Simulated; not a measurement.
Results of a calculation; reference values are marked as such.
All-electron atom: Pu I in [Rn] 5f6 7s2.

Code: a radial shooting solver on a logarithmic mesh with Libxc functionals. Model: Dirac Kohn-Sham, BLYP, spin-unpolarised, spherical densities, finite nucleus; open shells fill j = l - 1/2 first; Fermi nuclear charge, rms radius 5.8948 fm.

Energy parts (hartree):
| part | energy |
|---|---|
| total | -29671.1084 |
| kinetic | 36709.2728 |
| electron-nucleus | -76924.5274 |
| Hartree | 11043.6461 |
| exchange-correlation | -499.4999 |

Orbitals (lengths in bohr, moments of r in powers of bohr; <r^-3> diverges for s and p1/2; r(90%) holds 90 % of the orbital's charge):
| orbital | occ. | eigenvalue (hartree) | r(90%) | <r^-3> | <1/r> |
|---|---|---|---|---|---|
| 1s1/2 | 2 | -4478.923 | 0.0246 | - | 127.3 |
| 2s1/2 | 2 | -843.3554 | 0.0867 | - | 32.35 |
| 2p1/2 | 2 | -814.8478 | 0.0749 | - | 32.35 |
| 2p3/2 | 4 | -658.2281 | 0.0888 | 38230 | 23.37 |
| 3s1/2 | 2 | -214.2845 | 0.211 | - | 11.75 |
| 3p1/2 | 2 | -201.0751 | 0.202 | - | 11.66 |
| 3p3/2 | 4 | -164.7866 | 0.228 | 9570 | 9.287 |
| 3d3/2 | 4 | -143.6389 | 0.204 | 1707 | 9.192 |
| 3d5/2 | 6 | -136.3620 | 0.211 | 1297 | 8.722 |
| 4s1/2 | 2 | -55.19083 | 0.443 | - | 5.039 |
| 4p1/2 | 2 | -49.15407 | 0.445 | - | 4.933 |
| 4p3/2 | 4 | -39.59002 | 0.497 | 2555 | 4.116 |
| 4d3/2 | 4 | -29.92181 | 0.503 | 429.5 | 3.938 |
| 4d5/2 | 6 | -28.17436 | 0.519 | 317.3 | 3.773 |
| 4f5/2 | 6 | -15.45282 | 0.523 | 79.38 | 3.515 |
| 4f7/2 | 8 | -14.98897 | 0.530 | 74.08 | 3.453 |
| 5s1/2 | 2 | -12.27996 | 0.904 | - | 2.252 |
| 5p1/2 | 2 | -9.88957 | 0.945 | - | 2.141 |
| 5p3/2 | 4 | -7.56590 | 1.06 | 617.7 | 1.835 |
| 5d3/2 | 4 | -4.05064 | 1.21 | 86.46 | 1.612 |
| 5d5/2 | 6 | -3.70556 | 1.25 | 62.84 | 1.548 |
| 5f5/2 | 6 | -0.06860 | 2.40 | 6.661 | 0.9669 |
| 5f7/2 | 0 | -0.03232 | 2.59 | 5.887 | 0.9267 |
| 6s1/2 | 2 | -1.76869 | 2.03 | - | 0.9387 |
| 6p1/2 | 2 | -1.08190 | 2.31 | - | 0.8264 |
| 6p3/2 | 4 | -0.72176 | 2.72 | 89.71 | 0.6923 |
| 6d3/2 | 0 | -0.05207 | 5.87 | 3.881 | 0.3758 |
| 6d5/2 | 0 | -0.03784 | 6.57 | 2.413 | 0.3415 |
| 7s1/2 | 2 | -0.13692 | 6.13 | - | 0.3027 |
| 7p1/2 | 0 | -0.04589 | 8.79 | - | 0.2171 |
| 7p3/2 | 0 | -0.02806 | 10.7 | 4.284 | 0.1785 |

The highest occupied level is 5f5/2 at -1.867 eV. Summed over all electrons, <r^2> = 98.59 bohr^2, which gives a Langevin (diamagnetic) susceptibility term of -78.1 x 10^-6 cm^3/mol. The density falls to 0.001 e/bohr^3 at r = 5.23 bohr. The electron density at the nucleus is 7.247e+06 e/bohr^3.

Timing: the calculation behind this needed 0.21 s of wall time on one thread (processor not recorded).
